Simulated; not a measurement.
The nobelium ion No84+, configuration [Ar] (the NIST ground configuration). All-electron calculation, scalar-relativistic Kohn-Sham, PBE, spin-unpolarised, spherical densities, point nucleus. Program: a radial shooting solver on a logarithmic mesh with Libxc functionals.

Normalised radial functions P(r) = r R(r), r in bohr:

```
   r/bohr * 2s (the largest magnitude, 4.66, reaches the edge; | marks zero)
0.0004929                             |     *
0.0006788                             |       *
0.0009349                             |        *
 0.001287                             |          *
 0.001773                             |           *
 0.002442                             |             *
 0.003362                             |              *
  0.00463                             |              *
 0.006377                             |             *
 0.008781                             |         *
  0.01209                             |  *
  0.01665                       *     |
  0.02293             *               |
  0.03158    *                        |
  0.04349  *                          |
   0.0599       *                     |
  0.08249                 *           |
   0.1136                         *   |
   0.1564                            *|
   0.2154                             *
   0.2967                             *
   0.4086                             *
```

2s: eigenvalue -37052 eV, 1 radial node at r = 0.0137 bohr, <r> = 0.0482 bohr, 90 % of the charge inside 0.0757 bohr.

The run behind this took 0.07 s (wall time) on one thread (processor not recorded).
